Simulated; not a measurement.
All-electron atom: Lu+ in [Kr] 4d10 4f14 5s2 5p5 6s2 5f1 (not the ground configuration).

Method: Dirac Kohn-Sham, PBE, spin-unpolarised, spherical densities, finite nucleus; open shells fill j = l - 1/2 first; Fermi nuclear charge, rms radius 5.37 fm; computed with a radial shooting solver on a logarithmic mesh with Libxc functionals.

Energy parts (eV):
| part | energy |
|---|---|
| total | -396673.80 |
| kinetic | 442034.72 |
| electron-nucleus | -985057.76 |
| Hartree | 154551.28 |
| exchange-correlation | -8202.04 |

Orbitals (lengths in bohr, moments of r in powers of bohr; r(max) is where P^2 peaks):
orbital  occ.  eigenvalue (eV)      <r>   r(max)  small-component weight
1s1/2       2        -63163.36  0.01932  0.01213                7.11e-02
2s1/2       2        -10761.80  0.08125  0.06950                1.60e-02
2p1/2       2        -10274.27  0.06740  0.05193                1.61e-02
2p3/2       4        -9156.752  0.07502  0.05845                1.46e-02
3s1/2       2        -2453.385   0.2122   0.1960                5.22e-03
3p1/2       2        -2237.344   0.2020   0.1838                5.16e-03
3p3/2       4        -1998.970   0.2162   0.1973                4.75e-03
3d3/2       4        -1631.724   0.1898   0.1552                4.63e-03
3d5/2       6        -1579.674   0.1942   0.1589                4.52e-03
4s1/2       2        -503.7228   0.4780   0.4466                1.69e-03
4p1/2       2        -415.6967   0.4852   0.4475                1.60e-03
4p3/2       4        -361.5215   0.5178   0.4762                1.45e-03
4d3/2       4        -216.6938   0.5412   0.4760                1.26e-03
4d5/2       6        -206.8088   0.5527   0.4852                1.21e-03
5s1/2       2         -79.7545    1.159    1.041                3.54e-04
5p1/2       2         -54.9347    1.286    1.126                2.86e-04
5p3/2       3         -47.6324    1.386    1.209                2.49e-04
4f5/2       6         -29.5813   0.7030   0.4663                7.83e-04
4f7/2       8         -28.0436   0.7163   0.4716                7.63e-04
5d3/2       0         -16.4427    2.009    1.596                1.17e-04
5d5/2       0         -15.8269    2.062    1.637                1.11e-04
6s1/2       2         -15.6324    2.957    2.663                6.07e-05
6p1/2       0         -10.5773    3.524    3.127                4.37e-05
6p3/2       0          -9.6581    3.757    3.333                3.95e-05
7s1/2       0          -5.0864    6.809    6.438                1.41e-05
5f5/2       1          -2.5179    7.707    7.072                6.55e-06
5f7/2       0          -2.5145    7.724    7.087                6.61e-06

The highest occupied level is 5f5/2 at -2.518 eV. The configuration is held as typed, so some empty levels lie below it. The electron density at the nucleus is 1.111e+06 e/bohr^3.

The run behind this took 0.21 s of wall time on one thread (processor not recorded).
